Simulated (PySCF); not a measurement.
PySCF was given this input:
```python
from pyscf import gto, scf, dft

mol = gto.Mole()
mol.atom = '''
    C    -0.60019287   -1.32209793   -0.01120819
    C     0.73500498   -1.08278056   -0.21295673
    Si    0.98219806    0.72984330   -0.10194711
    C    -0.79575565    1.03763847    0.21926233
    C    -1.42349881   -0.18164949    0.22125698
    H    -1.02610053   -2.31399529   -0.02366819
    H     1.44596093   -1.86909775   -0.39704494
    H     2.14030808    1.59040173   -0.22215297
    H    -1.32017263    1.96256745    0.38398876
    H    -2.48411462   -0.29434522    0.38801047
'''
mol.basis = 'def2-sv(p)'
mol.spin = 3
mol.verbose = 4
mol.build()

mf = dft.UKS(mol)
mf.xc = 'camb3lyp'
mf.kernel()
```

Problem. Estimate the dipole moment that CAMB3LYP/def2-SV(P) run with PySCF returns for this input.

Solution. 1.03 D

Problem. What nuclear repulsion energy does CAMB3LYP/def2-SV(P) give?

Solution. 193.1333 Eh

Problem. What is the computed Mulliken (on the basis functions themselves) charges in atom order (CAMB3LYP/def2-SV(P))?

Solution. C1 -0.06, C2 -0.21, Si3 0.18, C4 -0.21, C5 -0.06, H6 0.08, H7 0.09, H8 0.01, H9 0.09, H10 0.08

These values belong to the state on which the SCF converged, which isn't shown to be the lowest.

Problem. Roughly what does it cost on one core?

Solution. roughly 14 core-seconds.
